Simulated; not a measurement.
Reactions of C2H8N2, SMILES `NCCN`.

Program: an electronic-structure code. Geometries: PBE0-D4/def2-TZVP. ΔE: electronic, gas phase. CBS: MP2 limit from def2 TZ/QZ plus the TZ coupled-cluster correction, frozen cores. This one scheme is used for every species. One conformer a species, not always the lowest.

Problem. Order these by ΔE at CCSD(T)/CBS, lowest first. (An estimate is asked.)
A. `NCCN` + `CCF` → `NCCCF` + CH₃NH₂
B. `NCCN` + `CCC` → `CC(C)CN` + CH₃NH₂
C. `NCCN` + `OCS` → `NCSCO` + CH₃NH₂
D. `NCCN` + `N[SiH3]` → `NCC[SiH2]N` + NH₃

Solution. D (-17.1 kcal/mol), C (-1.6 kcal/mol), B (+0.4 kcal/mol), A (+2.9 kcal/mol).

Largest T1 diagnostic: 0.011, for `NCSCO`.

Wall-clock times of runs on species here: PBE0-D4/def2-TZVP vibrational analysis (9 runs), 7.5 s to 4.1 min each. They ran on 2 to 4 threads of various AMD EPYC, Arm Neoverse and Intel Xeon processors (where recorded). Some shared hosts; development build.
